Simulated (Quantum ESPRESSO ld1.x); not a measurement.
The numbers below are computed, except where a source is named.
Am V, 91 electrons, occupied as [Rn] 5f5. Code: ld1.x of Quantum ESPRESSO 7.5. Model: Dirac Kohn-Sham, relativistic LDA (MacDonald-Vosko exchange, VWN5 correlation), spin-unpolarised, spherical densities, point nucleus; open shells fill j = l - 1/2 first.

Unscreened Slater integrals over Kohn-Sham orbitals (hartree). Large and small components are both included. Empty in this configuration: 5f7/2.

integral           value
F0(5f5/2,5f5/2)  0.77129
F2(5f5/2,5f5/2)  0.38603
F4(5f5/2,5f5/2)  0.25256
F0(5f5/2,6p3/2)  0.60270
F2(5f5/2,6p3/2)  0.26398
G2(5f5/2,6p3/2)  0.16375
G4(5f5/2,6p3/2)  0.12337
F0(5f5/2,6p1/2)  0.66064
G2(5f5/2,6p1/2)  0.22455
F0(5f5/2,6s1/2)  0.70229
G3(5f5/2,6s1/2)  0.22061
F0(5f5/2,5f7/2)  0.76291
F2(5f5/2,5f7/2)  0.38161
F4(5f5/2,5f7/2)  0.24954
G2(5f5/2,5f7/2)  0.38112
G4(5f5/2,5f7/2)  0.24928
G6(5f5/2,5f7/2)  0.18309
F0(6p3/2,6p3/2)  0.53043
F2(6p3/2,6p3/2)  0.29210
F0(6p3/2,6p1/2)  0.56181
G2(6p3/2,6p1/2)  0.28943
F0(6p3/2,6s1/2)  0.58195
G1(6p3/2,6s1/2)  0.34506
F0(6p3/2,5f7/2)  0.59924
F2(6p3/2,5f7/2)  0.26616
G2(6p3/2,5f7/2)  0.16990
G4(6p3/2,5f7/2)  0.12724
F0(6p1/2,6p1/2)  0.60288
F0(6p1/2,6s1/2)  0.63006
G1(6p1/2,6s1/2)  0.43489
F0(6p1/2,5f7/2)  0.65596
G4(6p1/2,5f7/2)  0.16763
F0(6s1/2,6s1/2)  0.66260
F0(6s1/2,5f7/2)  0.69659
G3(6s1/2,5f7/2)  0.22399
F0(5f7/2,5f7/2)  0.75481
F2(5f7/2,5f7/2)  0.37756
F4(5f7/2,5f7/2)  0.24683
F6(5f7/2,5f7/2)  0.18125

The calculation behind this needed 1.1 s of wall time on one thread (processor not recorded).
